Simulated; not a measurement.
Results of a calculation; reference values are marked as such.
All-electron atom: Es XXXI in [Xe] 4f14 5d1 (the NIST ground configuration). Level of theory: non-relativistic Kohn-Sham, LB94 model potential, spin-polarised, spherical densities, point nucleus; open shells are filled with parallel spins first (spin-orbit coupling, left out, can overturn this in heavy ions); relativity is left out, which matters for an element this heavy (a radial shooting solver on a logarithmic mesh with Libxc functionals).

Unscreened Slater integrals over Kohn-Sham orbitals (eV). They are taken over the spin-up orbitals.

| integral | value |
|---|---|
| F0(5d,5d) | 37.302 |
| F2(5d,5d) | 19.784 |
| F4(5d,5d) | 13.723 |
| F0(5d,5p) | 37.920 |
| F2(5d,5p) | 20.224 |
| G1(5d,5p) | 25.664 |
| G3(5d,5p) | 16.464 |
| F0(5d,5s) | 38.235 |
| G2(5d,5s) | 20.063 |
| F0(5d,4f) | 46.550 |
| F2(5d,4f) | 14.092 |
| F4(5d,4f) | 7.1550 |
| G1(5d,4f) | 3.9552 |
| G3(5d,4f) | 4.2998 |
| G5(5d,4f) | 3.6667 |
| F0(5p,5p) | 38.598 |
| F2(5p,5p) | 20.807 |
| F0(5p,5s) | 38.935 |
| G1(5p,5s) | 26.973 |
| F0(5p,4f) | 47.660 |
| F2(5p,4f) | 14.903 |
| G2(5p,4f) | 4.1436 |
| G4(5p,4f) | 3.9963 |
| F0(5s,5s) | 39.287 |
| F0(5s,4f) | 48.272 |
| G3(5s,4f) | 4.1848 |
| F0(4f,4f) | 82.472 |
| F2(4f,4f) | 43.352 |
| F4(4f,4f) | 28.197 |
| F6(4f,4f) | 20.599 |

Derived for the open shells (J is the average intra-shell exchange parameter used in DFT+U). 5d: Racah B = F2/49 - 5 F4/441 = 0.2482 eV, C = 35 F4/441 = 1.089 eV, C/B = 4.39, F4/F2 = 0.694, J = (F2 + F4)/14 = 2.393 eV.

Timing: the run behind this took 0.28 s on one thread (processor not recorded).
